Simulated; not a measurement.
U I, configuration [Rn] 5f2.5 6d1.5 7s2 (fractional occupations, a model configuration).

Calculated with a radial shooting solver on a logarithmic mesh with Libxc functionals: Dirac Kohn-Sham, PBE, spin-unpolarised, spherical densities, point nucleus; open shells fill j = l - 1/2 first.

Energy parts (eV):
total: -764174.91
kinetic: 937922.94
electron-nucleus: -1973925.89
Hartree: 284850.89
exchange-correlation: -13022.84

Orbitals (lengths in bohr, moments of r in powers of bohr):
orbital  occ.  eigenvalue (eV)      <r^2>
1s1/2       2        -115836.7  0.0002613
2s1/2       2        -21633.61   0.003852
2p1/2       2        -20854.42   0.002656
2p3/2       4        -17024.60   0.003822
3s1/2       2        -5461.792    0.02492
3p1/2       2        -5109.007    0.02240
3p3/2       4        -4226.538    0.02853
3d3/2       4        -3670.503    0.02141
3d5/2       6        -3491.592    0.02304
4s1/2       2        -1392.808     0.1157
4p1/2       2        -1234.119     0.1155
4p3/2       4        -1004.063     0.1430
4d3/2       4        -752.1102     0.1425
4d5/2       6        -709.8303     0.1513
4f5/2       6        -378.8259     0.1453
4f7/2       8        -367.8129     0.1496
5s1/2       2        -310.4998     0.4982
5p1/2       2        -249.0267     0.5421
5p3/2       4        -194.6391     0.6718
5d3/2       4        -104.8669     0.8539
5d5/2       6         -96.7910     0.9098
6s1/2       2         -48.6173      2.407
6p1/2       2         -30.7686      3.028
6p3/2       4         -21.7329      3.974
5f5/2     2.5          -4.7983      2.582
7s1/2       2          -4.3435      18.19
5f7/2       0          -3.9347      2.780
6d3/2     1.5          -2.9059      11.20
6d5/2       0          -2.3740      12.88

The highest occupied level is 6d3/2 at -2.906 eV. The configuration is held as typed, so some empty levels lie below it. Summed over all electrons, <r^2> = 105.1 bohr^2, which gives a Langevin (diamagnetic) susceptibility term of -83.2 x 10^-6 cm^3/mol. The density falls to 0.001 e/bohr^3 at r = 5.36 bohr.

Time and hardware: the run behind this took 0.23 s on one thread (processor not recorded).
